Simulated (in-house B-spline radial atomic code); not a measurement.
# LDA VWN5 excitations of Rf III (Rf2+)

Method: LDA VWN5. Computed with an all-electron radial atomic-structure program (B-spline basis): linear response of the closed shell [Rn] 5f14 7s2 with the functional's adiabatic kernel; scalar-relativistic (spin-free one-electron X2C), finite nucleus, no spin-orbit coupling, no double excitations, S, P, D and F terms only; shells from n = 5 respond. Only terms of natural parity with L up to 3 were computed.

Spin-orbit coupling is strong here, so these LS terms don't match observed levels.

Command:
```bash
python run_td.py task.json out
```
Settings (radii: box in bohr, nucleus in fm):
```
Z                        104
electrons                102
configuration            [Rn] 5f14 7s2
hamiltonian              x2c
method                   lda,vwn
box_radius               29.48
rms_radius               5.95324
intervals                72
```

Run time, properties included: 1.6 s on 1 thread of Intel(R) Xeon(R) Platinum 8559C (Emerald Rapids), with other jobs on the host.

The lowest states, in the order of their Tamm-Dancoff energies; the method's threshold (minus the highest occupied level) is 20.570 eV. Labels give the largest channel, * marks a mixed state, and oscillator strengths are full-response dipole values. Semilocal kernels can invert the small singlet-triplet splittings of Rydberg terms. Energies in eV:

```json
{"state": "7s → 6d 3D", "full response": "1.373", "Tamm-Dancoff": "1.490", "oscillator strength": "-"}
{"state": "7s → 6d 1D", "full response": "?", "Tamm-Dancoff": "?", "oscillator strength": "-"}
{"state": "7s → 7p 3P", "full response": "6.930", "Tamm-Dancoff": "6.962", "oscillator strength": "-"}
{"state": "7s → 7p 1P", "full response": "8.425", "Tamm-Dancoff": "8.594", "oscillator strength": "2.2"}
{"state": "7s → 8s 3S", "full response": "12.732", "Tamm-Dancoff": "12.735", "oscillator strength": "-"}
{"state": "7s → 8s 1S", "full response": "?", "Tamm-Dancoff": "?", "oscillator strength": "-"}
{"state": "7s → 7d 1D", "full response": "13.917", "Tamm-Dancoff": "13.922", "oscillator strength": "-"}
{"state": "7s → 7d 3D", "full response": "14.051", "Tamm-Dancoff": "14.054", "oscillator strength": "-"}
{"state": "7s → 8p 3P", "full response": "15.109", "Tamm-Dancoff": "15.112", "oscillator strength": "-"}
{"state": "7s → 8p 1P", "full response": "15.176", "Tamm-Dancoff": "15.194", "oscillator strength": "0.0236"}
```

(1) Where does 7s → 8s 1S lie?

(2) Where does 7s → 6d 1D lie?

(3) How large is the singlet-triplet splitting of 7s → 6d (D terms) in Tamm-Dancoff?

(4) What polarisabilities and dispersion coefficient does the method give?

Results:

(1) At 13.004 eV in full response, 13.022 eV in Tamm-Dancoff.

(2) At 2.538 eV in full response, 2.631 eV in Tamm-Dancoff.

(3) 1.14 eV, from the unrounded values.

(4) Dipole 27.93 bohr³, quadrupole 397 bohr⁵, C6 240.9 hartree·bohr⁶ for two such species.
